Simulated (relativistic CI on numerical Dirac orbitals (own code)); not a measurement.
# Forbidden lines of Hs⁴⁹⁺

Calculated at this level of theory: Dirac-Coulomb-Breit CI, orbitals from a KLI potential per configuration, a model potential for QED, unscaled Slater integrals (own radial code, finite nucleus).

CI space (outside the closed core [Ar] 3d10): 4s2 4p6 4d10 4f13, 4s2 4p6 4d9 4f14, 4s2 4p6 4d10 4f12 5s, 4s2 4p6 4d10 4f11 5s2, 4s2 4p6 4d10 4f12 5p, 4s2 4p5 4d10 4f14, 4s2 4p6 4d10 4f11 5s 5p, 4s2 4p6 4d9 4f13 5s, 4s2 4p6 4d10 4f12 5d, 4s2 4p6 4d9 4f12 5s2, 4s2 4p6 4d10 4f11 5p2, 4s2 4p6 4d8 4f14 5s, 4s 4p6 4d10 4f14, 4s2 4p6 4d10 4f12 5f, 4s2 4p6 4d9 4f13 5p, 4s2 4p6 4d8 4f14 5p. Levels of other configurations are missing.

| λ vac (Å) | Lower | Upper | Type | A (s⁻¹) | E lower (Ry) | E upper (Ry) |
| --- | --- | --- | --- | --- | --- | --- |
| 37.086 | 4s2 4p6 4d10 4f12 5p 2I°_13/2 [28] | 4s2 4p6 4d10 4f11 5s2 2L°_17/2 [115] | E2 | 5.74e+04 | 35.7684 | 60.3401 |
| 271.83 | 4s2 4p6 4d10 4f11 5s2 4I°_15/2 [90] | 4s2 4p6 4d10 4f11 5s2 2L°_17/2 [115] | M1 | 1.06e+04 | 56.9878 | 60.3401 |
| 277.89 | 4s2 4p6 4d10 4f12 5s 4F_3/2 [17] | 4s2 4p6 4d10 4f12 5s 2S_1/2 [26] | M1 | 3.32e+04 | 30.9717 | 34.2509 |
| 290.19 | 4s2 4p6 4d10 4f12 5s 4H_13/2 [3] | 4s2 4p6 4d10 4f12 5s 2I_11/2 [19] | M1 | 3.14e+03 | 27.9317 | 31.0719 |
| 291.35 | 4s2 4p6 4d10 4f12 5s 4H_13/2 [3] | 4s2 4p6 4d10 4f12 5s 2I_13/2 [18] | M1 | 8.07e+04 | 27.9317 | 31.0594 |
| 305.39 | 4s2 4p6 4d10 4f12 5s 2H_11/2 [4] | 4s2 4p6 4d10 4f12 5s 2I_11/2 [19] | M1 | 7.55e+04 | 28.0879 | 31.0719 |
| 305.53 | 4s2 4p6 4d10 4f12 5s 4P_3/2 [20] | 4s2 4p6 4d10 4f12 5s 2S_1/2 [26] | M1 | 4.95e+05 | 31.2683 | 34.2509 |
| 317.02 | 4s2 4p6 4d10 4f12 5s 2P_1/2 [21] | 4s2 4p6 4d10 4f12 5s 2S_1/2 [26] | M1 | 2.54e+05 | 31.3764 | 34.2509 |
| 331.82 | 4s2 4p6 4d10 4f11 5s2 2K°_15/2 [108] | 4s2 4p6 4d10 4f11 5s2 2L°_15/2 [128] | M1 | 1.72e+05 | 59.7549 | 62.5012 |
| 345.81 | 4s2 4p6 4d10 4f12 5s 2D_3/2 [8] | 4s2 4p6 4d10 4f12 5s 2P_1/2 [21] | M1 | 1.45e+05 | 28.7413 | 31.3764 |
| 352.02 | 4s2 4p6 4d10 4f12 5s 4F_5/2 [14] | 4s2 4p6 4d10 4f12 5s 2D_3/2 [24] | M1 | 3.67e+05 | 30.4616 | 33.0503 |
| 355.97 | 4s2 4p6 4d10 4f12 5s 2D_5/2 [7] | 4s2 4p6 4d10 4f12 5s 4P_3/2 [20] | M1 | 1.49e+05 | 28.7084 | 31.2683 |
| 375.81 | 4s2 4p6 4d10 4f12 5s 4H_11/2 [10] | 4s2 4p6 4d10 4f12 5s 2H_9/2 [23] | M1 | 3.99e+05 | 30.1991 | 32.6239 |
| 380.39 | 4s2 4p6 4d10 4f11 5s2 4I°_13/2 [104] | 4s2 4p6 4d10 4f11 5s2 4I°_11/2 [121] | M1 | 6.39e+05 | 59.1532 | 61.5488 |
| 382.58 | 4s2 4p6 4d10 4f12 5s 4F_9/2 [5] | 4s2 4p6 4d10 4f12 5s 2F_7/2 [15] | M1 | 1.75e+05 | 28.1068 | 30.4887 |
| 392.44 | 4s2 4p6 4d10 4f12 5s 4H_9/2 [11] | 4s2 4p6 4d10 4f12 5s 4H_7/2 [22] | M1 | 3.72e+05 | 30.2004 | 32.5225 |
| 393.27 | 4s2 4p6 4d10 4f12 5s 2H_11/2 [4] | 4s2 4p6 4d10 4f12 5s 2G_9/2 [13] | M1 | 3.29e+04 | 28.0879 | 30.4051 |
| 396.50 | 4s2 4p6 4d10 4f12 5s 4F_9/2 [5] | 4s2 4p6 4d10 4f12 5s 2G_9/2 [13] | M1 | 1.39e+05 | 28.1068 | 30.4051 |
| 401.68 | 4s2 4p6 4d10 4f13 2F°_7/2 [1] | 4s2 4p6 4d10 4f13 2F°_5/2 [2] | M1 | 2.36e+05 | 0.0000 | 2.2686 |
| 401.90 | 4s2 4p6 4d10 4f12 5s 4H_13/2 [3] | 4s2 4p6 4d10 4f12 5s 4H_11/2 [10] | M1 | 3.46e+05 | 27.9317 | 30.1991 |
| 404.23 | 4s2 4p6 4d10 4f12 5s 2F_7/2 [6] | 4s2 4p6 4d10 4f12 5s 4F_5/2 [14] | M1 | 2.37e+05 | 28.2073 | 30.4616 |
| 404.97 | 4s2 4p6 4d10 4f12 5s 4F_9/2 [5] | 4s2 4p6 4d10 4f12 5s 4F_7/2 [12] | M1 | 7.46e+04 | 28.1068 | 30.3570 |
| 408.56 | 4s2 4p6 4d10 4f12 5s 2D_3/2 [8] | 4s2 4p6 4d10 4f12 5s 4F_3/2 [17] | M1 | 1.92e+05 | 28.7413 | 30.9717 |
| 408.87 | 4s2 4p6 4d10 4f12 5s 2D_5/2 [7] | 4s2 4p6 4d10 4f12 5s 4P_5/2 [16] | M1 | 1.89e+05 | 28.7084 | 30.9371 |
| 410.70 | 4s2 4p6 4d10 4f12 5s 2G_9/2 [13] | 4s2 4p6 4d10 4f12 5s 2H_9/2 [23] | M1 | 9.87e+04 | 30.4051 | 32.6239 |
| 420.81 | 4s2 4p6 4d10 4f12 5s 4F_7/2 [12] | 4s2 4p6 4d10 4f12 5s 4H_7/2 [22] | M1 | 5.57e+04 | 30.3570 | 32.5225 |
| 420.83 | 4s2 4p6 4d10 4f11 5s2 4I°_15/2 [90] | 4s2 4p6 4d10 4f11 5s2 4I°_13/2 [104] | M1 | 4.11e+05 | 56.9878 | 59.1532 |
| 421.68 | 4s2 4p6 4d10 4f11 5s2 2L°_17/2 [115] | 4s2 4p6 4d10 4f11 5s2 2L°_15/2 [128] | M1 | 1.42e+05 | 60.3401 | 62.5012 |
| 423.91 | 4s2 4p6 4d10 4f12 5s 2F_7/2 [6] | 4s2 4p6 4d10 4f12 5s 4F_7/2 [12] | M1 | 1.10e+05 | 28.2073 | 30.3570 |
| 431.37 | 4s2 4p6 4d10 4f12 5s 2H_11/2 [4] | 4s2 4p6 4d10 4f12 5s 4H_9/2 [11] | M1 | 3.01e+05 | 28.0879 | 30.2004 |
| 435.25 | 4s2 4p6 4d10 4f12 5s 4F_9/2 [5] | 4s2 4p6 4d10 4f12 5s 4H_9/2 [11] | M1 | 9.19e+03 | 28.1068 | 30.2004 |
| 435.53 | 4s2 4p6 4d10 4f12 5s 4F_9/2 [5] | 4s2 4p6 4d10 4f12 5s 4H_11/2 [10] | M1 | 1.15e+04 | 28.1068 | 30.1991 |
| 438.40 | 4s2 4p6 4d10 4f12 5s 4F_3/2 [17] | 4s2 4p6 4d10 4f12 5s 2D_3/2 [24] | M1 | 1.37e+05 | 30.9717 | 33.0503 |
| 448.05 | 4s2 4p6 4d10 4f12 5s 2F_7/2 [15] | 4s2 4p6 4d10 4f12 5s 4H_7/2 [22] | M1 | 3.25e+04 | 30.4887 | 32.5225 |
| 457.21 | 4s2 4p6 4d10 4f12 5s 2F_7/2 [6] | 4s2 4p6 4d10 4f12 5s 4H_9/2 [11] | M1 | 1.31e+04 | 28.2073 | 30.2004 |
| 526.46 | 4s2 4p6 4d10 4f12 5s 2S_1/2 [9] | 4s2 4p6 4d10 4f12 5s 2P_1/2 [21] | M1 | 6.26e+04 | 29.6455 | 31.3764 |
| 529.69 | 4s2 4p6 4d10 4f12 5s 2D_3/2 [8] | 4s2 4p6 4d10 4f12 5s 4F_5/2 [14] | M1 | 3.38e+04 | 28.7413 | 30.4616 |
| 561.54 | 4s2 4p6 4d10 4f12 5s 2S_1/2 [9] | 4s2 4p6 4d10 4f12 5s 4P_3/2 [20] | M1 | 5.54e+04 | 29.6455 | 31.2683 |
| 972.39 | 4s2 4p6 4d10 4f12 5s 2D_5/2 [7] | 4s2 4p6 4d10 4f12 5s 2S_1/2 [9] | E2 | 3.78e+00 | 28.7084 | 29.6455 |
| 1007.8 | 4s2 4p6 4d10 4f12 5s 2D_3/2 [8] | 4s2 4p6 4d10 4f12 5s 2S_1/2 [9] | E2 | 2.08e+00 | 28.7413 | 29.6455 |
| 1007.8 | 4s2 4p6 4d10 4f12 5s 2D_3/2 [8] | 4s2 4p6 4d10 4f12 5s 2S_1/2 [9] | M1 | 4.46e+01 | 28.7413 | 29.6455 |
| 5833.1 | 4s2 4p6 4d10 4f12 5s 4H_13/2 [3] | 4s2 4p6 4d10 4f12 5s 2H_11/2 [4] | M1 | 6.07e+01 | 27.9317 | 28.0879 |

Terms are leading LS components. Brackets give the number of a level in order of energy, since labels repeat. The list gives strong lines, with weight on those to low levels, among the lowest 200 of 1770 levels, so that lines to higher ones, which can be the strongest, are missing. Levels whose partners in the same complex of configurations lie outside the list can be far off, and so can their lines. Rates are taken at the computed energies, electric ones in the length gauge.

At this charge energies of transitions that change n are usually good to better than 1 %, and those within a shell (Δn = 0) to a few per cent.

LS names give the leading component of a level, which can be under half, so a name can repeat, a term be missing and a line seem to break the LS rules.

Cost: the run behind this needed 2.5 s of wall time on one thread (processor not recorded).
